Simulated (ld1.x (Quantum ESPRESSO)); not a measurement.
# Debugging a pseudopotential input (Th (Z = 90), ld1.x (Quantum ESPRESSO) 7.5)

Command:

```bash
ld1.x < Th.in > Th.out
```

Input:

```
&input
   title='Th', zed=90., rel=2, dft='BLYP', iswitch=3,
   config='[Rn] 5f0 6d2 7s1.75 7p0.25', rel_dist='average',
   nld=7, rlderiv=4.50, eminld=-2.0, emaxld=5.0, deld=0.02
 /
 &inputp
   pseudotype=2, tm=.true., lloc=2,
   nlcc=.true., rcore=1.70,
   file_pseudopw='Th.UPF', file_wfcaegen='ae.wfc', file_wfcncgen='nc.wfc', file_beta='beta', file_chi='chi'
 /
4
7S  1  0   1.75   0.00  3.40  3.40  0.0
7P  2  1   0.25   0.00  4.15  4.15  0.0
5F  4  3   0.00   0.00  2.00  2.00  0.0
6D  3  3   2.00   0.00  3.85  3.85  0.0
 &test
   configts(1)='5f0 6d2 7s1.75 7p0.25'
 /
```

Output:

```
Program LD1 v.7.5

 %%%%%%%%%%%%%%%%%%%%%%%%%%%%%%%%%%%%%%%%%%%%%%%%%%%%%%%%%%%%%%%%%%%%%%%%%%%%%%
     Error in routine read_psconfig (4):
     ps-label wrong?
 %%%%%%%%%%%%%%%%%%%%%%%%%%%%%%%%%%%%%%%%%%%%%%%%%%%%%%%%%%%%%%%%%%%%%%%%%%%%%%

     stopping ...
```

Problem. This input was made by a single change from one that runs to its end. What was changed?

Solution. The change: angular momentum of 6D typed wrongly. The program refuses the input: "read_psconfig: ps-label wrong?".
